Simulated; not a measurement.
Reactions of `CB(N)F`.

Isolated molecules relaxed with PBE0-D4/def2-TZVP; ΔE leaves out vibrations. CBS: MP2 limit from def2 TZ/QZ plus the TZ coupled-cluster correction, frozen cores. This one scheme is used for every species. Double bonds are as drawn, so ΔE can hold a change between cis and trans. DFT in def2-TZVPP. B3LYP here is the variant with VWN-RPA as its local correlation; programs differ in this. Open shells (•) are unrestricted, without spin–orbit coupling. One conformer a species, not always the lowest.

```
                                             reaction  MP2/CBS(def2) (kJ/mol)  B3LYP-D4 (kJ/mol)
                                    `CB(N)F` → `CNBF`                      84                 79
  `CB(N)F` + `N=C1O[SiH]1O` → `CO[SiH]1OC1=N` + `NBF`                     105                 93
                  `CB(N)F` + `CCO` → `CCOB(C)F` + NH₃                     -26                -25
                       `CB(N)F` → `N[B]F`• + `[CH3]`•                     478                451
                          `CB(N)F` + H₂ → `CBF` + NH₃                     110                109
          `CB(N)F` + `CC(=O)O` → `CB(F)OC(C)=O` + NH₃                      15                 16
                                    `CB(N)F` → `NCBF`                     223                219
                     `CB(N)F` + HCl → `NB(F)Cl` + CH₄                     -85                -83
`CB(N)F` + `[SiH3]/C=C\S` → `CB(F)[SiH3]` + `N/C=C\S`                     199                185
                      `CB(N)F` + `NN` → `CNN` + `NBF`                      72                 68
```

(1) Give the CCSD(T)/CBS values in the same order. (Estimate.)

Largest T1 diagnostic: 0.016, for `N=C1O[SiH]1O`.

Results:

(1) The calculation gave: 82, 101, -27, 469, 106, 13, 219, -80, 192, 71 kJ/mol.

Wall times of runs on species here (2 to 14 atoms): PBE0-D4/def2-TZVPP single point (23 runs), 0.05 to 4.6 s each on 2 to 4 threads, plus one NVIDIA H100 GPU for 2 of the runs; PBE0-D4/def2-TZVP vibrational analysis (20 runs), 0.15 s to 3.1 min each on 2 threads. They ran on various AMD EPYC, Arm Neoverse and Intel Xeon processors (where recorded). Some hosts and some GPUs were shared with other jobs. The program was a development build.
